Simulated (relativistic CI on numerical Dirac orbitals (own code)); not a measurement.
A reference radial Dirac CI calculation of Og2+ gave the lowest total energy -54638.15682 Ha in 63 SCF steps, from this input:

```
atom Og  Z=118  charge=2  electrons=116
nucleus A=295  rms_radius_fm=6.1352
hamiltonian dirac-coulomb  breit=on  qed=on  c_scale=1
orbitals kli  potential=per-configuration
slater_scale 1
correlation none
mixing on
grid step=0.0125 r_max=131.3
scf mixing=0.4 start=green max_iterations=150 tolerance=2e-08 node_fill=0.05
configurations
  [Rn] 5f14 6d10 7s2 7p4
  [Rn] 5f14 6d10 7s2 7p3 7d
  [Rn] 5f14 6d10 7s2 7p3 8s
  [Rn] 5f14 6d10 7s 7p5
  [Rn] 5f14 6d10 7s2 7p3 7f
end
```

One setting was then changed (and the iteration limit cut to 70), and the output read:

```
SCF 1: [Rn] 5f14 6d10 7s2 7p4
 iter      energy (Ha)   residual   last orbital (Ha)
    1    -54734.691079   3.72e+00     -1.43272
    2    -54794.928441   1.77e+00     -0.96900
    3    -54803.840720   6.30e-01     -0.87864
    4    -54805.177885   8.46e-02     -0.90770
    5    -54805.184875   3.17e-02     -0.89740
    6    -54805.191024   1.06e-02     -0.89023
    7    -54805.194546   2.79e-03     -0.89369
    8    -54805.193949   1.76e-04     -0.89292
    9    -54805.193998   9.98e-05     -0.89288
   10    -54805.194018   1.82e-06     -0.89292
   11    -54805.194019   7.11e-07     -0.89292
   12    -54805.194018   8.79e-09     -0.89292
   13    -54805.194018   1.86e-09     -0.89292
   14    -54805.194018   1.70e-10     -0.89292
   15    -54805.194018   8.82e-11     -0.89292
   16    -54805.194018   1.84e-11     -0.89292
   17    -54805.194018   9.49e-12     -0.89292
   18    -54805.194018   2.16e-11     -0.89292
   19    -54805.194018   4.62e-12     -0.89292
   20    -54805.194018   7.73e-12     -0.89292
   21    -54805.194018   2.03e-12     -0.89292
   22    -54805.194018   1.94e-12     -0.89292
   23    -54805.194018   2.91e-12     -0.89292
   24    -54805.194018   1.63e-12     -0.89292
   25    -54805.194018   7.61e-13     -0.89292
   26    -54805.194018   9.52e-13     -0.89292
   27    -54805.194018   1.05e-12     -0.89292
   28    -54805.194018   7.03e-13     -0.89292
   29    -54805.194018   3.02e-13     -0.89292
   30    -54805.194018   3.84e-13     -0.89292
   31    -54805.194018   3.71e-13     -0.89292
   32    -54805.194018   3.86e-13     -0.89292
   33    -54805.194018   5.09e-13     -0.89292
   34    -54805.194018   4.86e-13     -0.89292
   35    -54805.194018   4.81e-13     -0.89292
   36    -54805.194018   2.62e-13     -0.89292
   37    -54805.194018   2.78e-13     -0.89292
   38    -54805.194018   1.86e-13     -0.89292
   39    -54805.194018   1.41e-13     -0.89292
   40    -54805.194018   1.33e-13     -0.89292
   41    -54805.194018   1.86e-13     -0.89292
   42    -54805.194018   3.08e-14     -0.89292
   43    -54805.194018   1.89e-13     -0.89292
   44    -54805.194018   1.42e-13     -0.89292
   45    -54805.194018   3.75e-14     -0.89292
   46    -54805.194018   1.80e-13     -0.89292
   47    -54805.194018   7.01e-14     -0.89292
   48    -54805.194018   3.80e-14     -0.89292
   49    -54805.194018   1.44e-13     -0.89292
   50    -54805.194018   3.04e-14     -0.89292
   51    -54805.194018   1.67e-13     -0.89292
   52    -54805.194018   4.17e-14     -0.89292
   53    -54805.194018   2.40e-14     -0.89292
   54    -54805.194018   1.28e-13     -0.89292
   55    -54805.194018   2.44e-14     -0.89292
   56    -54805.194018   1.20e-14     -0.89292
   57    -54805.194018   1.91e-13     -0.89292
   58    -54805.194018   9.72e-14     -0.89292
   59    -54805.194018   1.92e-13     -0.89292
   60    -54805.194018   2.08e-14     -0.89292
   61    -54805.194018   1.35e-13     -0.89292
   62    -54805.194018   1.29e-13     -0.89292
   63    -54805.194018   9.12e-14     -0.89292
   64    -54805.194018   4.41e-14     -0.89292
   65    -54805.194018   1.93e-13     -0.89292
   66    -54805.194018   6.97e-14     -0.89292
   67    -54805.194018   3.42e-14     -0.89292
   68    -54805.194018   3.71e-14     -0.89292
   69    -54805.194018   3.39e-14     -0.89292
   70    -54805.194018   9.16e-14     -0.89292
error: SCF of 1s2 2s2 2p6 3s2 3p6 3d10 4s2 4p6 4d10 4f14 5s2 5p6 5d10 5f14 6s2 6p6 6d10 7s2 7p4 did not converge
end: not converged
```

(1) Which setting was changed?
A. speed of light
B. Breit term
C. SCF tolerance
D. charge

Answers

(1) C. The SCF tolerance 1e-14. This setting is bad on purpose; its numbers may not be properties of the ion.
